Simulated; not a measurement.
`N=C=C[SiH2][SiH3]` + `[OH][Zn][O][SiH3]` → `[SiH3][O][Zn][O][SiH3]` + `N=C=C[SiH3]`  (cleavage of the Si–Si bond)

Calculated with an electronic-structure code (gas phase, PBE0-D4/def2-TZVP geometries, no zero-point term in ΔE). CCSD(T)/CBS is the MP2 limit (def2-TZVPP, def2-QZVPP) plus CCSD(T) − MP2 in def2-TZVPP, frozen cores. Functionals use def2-TZVPP. B3LYP here is the variant with VWN-RPA as its local correlation; programs differ in this. HSE06 is defined as in plane-wave codes. Scalar relativity is left out up to krypton. Each species was taken in one conformer, which may not be the lowest.

`N=C=C[SiH2][SiH3]`:

Cartesian coordinates in Å:
```
N 1.111 0.405 -2.998
C 0.718 0.765 -1.906
C 0.209 1.047 -0.736
Si 0.570 -0.010 0.743
Si -1.395 -1.000 1.546
H 2.005 0.765 -3.322
H -0.444 1.911 -0.664
H 1.547 -1.056 0.338
H 1.179 0.808 1.830
H -1.971 -1.912 0.522
H -2.399 0.055 1.857
H -1.131 -1.777 2.789
```

`[OH][Zn][O][SiH3]`:

```xyz
8

O     3.164   -0.714   -0.289
Zn    1.526   -0.192    0.099
O    -0.032    0.480    0.543
Si   -1.598    0.511    0.117
H     3.269   -1.658   -0.422
H    -2.327    1.460    0.999
H    -1.775    0.948   -1.299
H    -2.227   -0.835    0.252
```

`[SiH3][O][Zn][O][SiH3]`:

```xyz
11

Si    1.566    2.011   -1.748
O     0.309    1.748   -0.750
Zn   -0.407    0.543    0.297
O    -1.206   -0.553    1.404
Si   -1.475   -2.133    1.681
H     2.860    1.987   -1.008
H     1.406    3.343   -2.387
H     1.640    0.973   -2.816
H    -0.195   -2.886    1.824
H    -2.255   -2.278    2.937
H    -2.242   -2.757    0.565
```

`N=C=C[SiH3]`:

```xyz
9

N     1.659   -0.657    1.652
C     0.756   -0.718    0.842
C    -0.125   -0.762   -0.123
Si   -0.681    0.782   -0.975
H     1.413   -0.535    2.629
H    -0.518   -1.735   -0.400
H     0.021    1.938   -0.365
H    -0.374    0.724   -2.429
H    -2.151    0.965   -0.831
```

```
             level  ΔE (kJ/mol)  difference from CCSD(T)/CBS
       LDA (SPW92)        -77.2                         28.2
           PBE0-D4        -86.4                         19.0
          HSE06-D4        -86.2                         19.2
               PBE        -76.1                         29.3
              PBE0        -88.0                         17.4
             B3LYP       -105.3                          0.1
RPA@PBE/def2-TZVPP       -108.4                         -3.0
    MP2/def2-QZVPP       -112.4                         -7.0
      HF/CBS(def2)       -142.5                        -37.1
    CCSD/CBS(def2)       -110.0                         -4.6
       CCSD(T)/CBS       -105.4                            0
```

Largest T1 diagnostic among the species: 0.016.

From r2SCAN to r2SCAN0 (25 % exact exchange), in def2-TZVPP and without D4, ΔE moves by −6.1 kJ/mol. In def2-TZVPP, CCSD(T) changes the Hartree–Fock value by +33.4 kJ/mol (the triples alone add +4.7 kJ/mol) and MP2 changes it by +27.7 kJ/mol.

CCSD(T)/CBS has its own doubt, a few kJ/mol, so smaller differences from it don't rank the levels.

Wall times of runs on species here (8 to 12 atoms): PBE0-D4/def2-TZVPP single point (4 runs), 1.9 to 4.8 s each on 2 to 4 threads, plus one NVIDIA H100 GPU for one of the runs; MP2/def2-QZVPP single point (2 runs), 15 to 20 s each on 2 to 4 threads; PBE0-D4/def2-TZVP relaxation (4 runs), 38 to 67 s each on 2 to 4 threads, plus one NVIDIA H100 GPU for one of the runs; CCSD(T)/def2-TZVPP single point (2 runs), 46 to 69 s each on 2 to 4 threads; PBE0-D4/def2-TZVP vibrational analysis (4 runs), 68 s to 2.7 min each on 2 to 4 threads, plus one NVIDIA H100 GPU for one of the runs. They ran on various AMD EPYC, Arm Neoverse and Intel Xeon processors. The hosts and some GPUs were shared, and the program was a development build.
